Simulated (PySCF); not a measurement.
disiloxane (H6OSi2), singlet, geometry from GFN2-xTB.

PySCF was given this input:
```python
from pyscf import gto, scf, dft

mol = gto.M(
    atom='''
Si    1.58554558   -0.29465325    0.09305373
O    -0.00374610   -0.02898376   -0.03187953
Si   -1.58414102    0.30551525   -0.08108531
H     1.99636140   -0.92391127   -1.16028168
H     2.22242187    1.00620543    0.29041493
H     1.77723671   -1.17669751    1.24269936
H    -2.21375802   -0.47470673    0.98249776
H    -2.04757203   -0.09473461   -1.40797725
H    -1.72438507    1.74364671    0.14012516
''',
    basis='6-31g',
    verbose=3,
)

mf = dft.RKS(mol)
mf.xc = 'pbe0'
mf.kernel()
```

What does this run give for the Mulliken (on the basis functions themselves) charges in atom order, HOMO energy?


| Property | Result |
|---|---|
| Mulliken (on the basis functions themselves) charges in atom order | Si1 0.90, O2 -1.02, Si3 0.90, H4 -0.13, H5 -0.13, H6 -0.13, H7 -0.13, H8 -0.13, H9 -0.13 |
| HOMO energy | -8.04 eV |
